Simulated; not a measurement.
Input (wB97X-V/def2-TZVP):

Input:
```yaml
crystal:
  periodic: [false, false, false]
  atoms:
    - {symbol: Be, position_ang: [-0.90991514, -0.52635867, -0.69382244]}
    - {symbol: C, position_ang: [0.30786388, 0.17809004, 0.23475032]}
    - {symbol: H, position_ang: [0.86726306, -0.57499595, 0.80022571]}
    - {symbol: H, position_ang: [-0.10131557, 0.89286335, 0.95689965]}
    - {symbol: H, position_ang: [1.02652982, 0.71902706, -0.39033749]}
basis:
  gaussian:
    orbitals: def2-TZVP
hamiltonian:
  xc: {name: wB97X-V}
magnetization: {spin_polarized: true, initial_magnetization: 1}
relax: {f_tol: 0.003, max_steps: 100}
```

End of the output:

```
453 factors; their error is unknown
integrals: 0.05 GiB planned
183 factors; integrals over basis functions are off by at most 4.2e-6 eV
mean field: 0.25 GiB planned
mean field evaluation 32: about -1485.3518 eV, gradient 1.2e-5 eV
mean field -1485.35182204 eV, -54.5856726523 hartree, gradient 1.2e-5 eV, S^2 0.750913; 1 other end points of the search recorded, 0 dependent functions left out
the calculation of the forces begins
reference -1485.35182309 eV, -54.5856726910 hartree; 7, 6 occupied and 61, 62 virtual orbitals, 453 factors
Total energy: -1485.35182309 eV, -54.5856726910 hartree
Atom 0 at    -0.914431    -0.528982    -0.697265 Å, force    -0.000659    -0.000387    -0.000502 eV/Å
Atom 1 at     0.308633     0.178542     0.235336 Å, force     0.002759     0.001619     0.002101 eV/Å
Atom 2 at     0.868852    -0.575469     0.801617 Å, force    -0.000766    -0.000191    -0.000617 eV/Å
Atom 3 at    -0.100967     0.894298     0.958505 Å, force    -0.000530    -0.000542    -0.000655 eV/Å
Atom 4 at     1.028339     0.720236    -0.390478 Å, force    -0.000804    -0.000499    -0.000327 eV/Å
Dipole moment:     0.053043     0.030684     0.040446 e Å
```
